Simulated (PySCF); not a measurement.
Two species compared at the same levels of theory.

First species: C8H12O.
SMILES: `C=C(C)C(=C=O)CCC`

Second species: 3-tert-butylfuran, C8H12O.
Bonds: C1–C2, C2–C3, C2–C4, C2–C5, C5–C6 (aromatic), C6–C7 (aromatic), C7–O8 (aromatic), O8–C9 (aromatic), C5–C9 (aromatic). Hydrogens: H10, H11, H12 on C1; H13, H14, H15 on C3; H16, H17, H18 on C4; H19 on C6; H20 on C7; H21 on C9.

Levels: PBE0/pcSseg-1 for dipole moment, HOMO energy, LUMO energy and HOMO–LUMO gap; GFN2-xTB for rotational constant A and rotational constant C. Geometries: GFN2-xTB. Each species is one conformer at its optimised geometry, gas phase, non-relativistic unless stated. Electronic properties by PySCF.

Dipoles, sizes and rotational constants follow the conformer. The torsions of the flexible species, by atom-mapped SMILES:
- `[CH2:1]=[C:2]([CH3:3])[C:4](=[C:5]=[O:6])[CH2:7][CH2:8][CH3:9]`: C1–C2–C4–C5 179°, C2–C4–C7–C8 -78°, C4–C7–C8–C9 178°
- `[CH3:1][C:2]([CH3:3])([CH3:4])[c:5]1[cH:6][cH:7][o:8][cH:9]1`: C1–C2–C5–C6 60°

(1) Which has the higher HOMO–LUMO gap?

(2) Which of the two has the higher dipole moment, and by how much?

(3) Which has the higher rotational constant A?

(4) Which has the higher LUMO energy?

(5) Which has the higher HOMO energy?

(6) Which of the two has the higher rotational constant C, and by how much?

Answers

(1) The second: 6.96 eV against 5.16 eV, a difference of 1.80 eV.

(2) The first: 1.19 D against 0.89 D, a difference of 0.30 D.

(3) The second: 3.112 GHz against 2.054 GHz, a difference of 1.058 GHz.

(4) The second: 0.48 eV against -0.94 eV, a difference of 1.42 eV.

(5) The first: -6.10 eV against -6.48 eV, a difference of 0.38 eV.

(6) The second: 1.063 GHz against 0.776 GHz, a difference of 0.287 GHz.

On the first: A dipole of 1.19 D is allowed in C1, and pure rotational transitions are dipole-allowed. The dipole equals about 4.0 × 10⁻³⁰ C·m (1 D = 3.33564 × 10⁻³⁰ C·m).

On the second: The dipole matches unit charges of opposite sign 0.19 Å apart (1 e·Å = 4.8032 D).

Timing: of two timed runs behind this (PBE0/pcSseg-1 NMR shielding; inputs of 21 atoms), the shorter took 40 s of wall time and the longer 1.9 min, on one thread of Intel Xeon at 2.5 GHz (where recorded). Some hosts were shared with other jobs, which can slow a run.
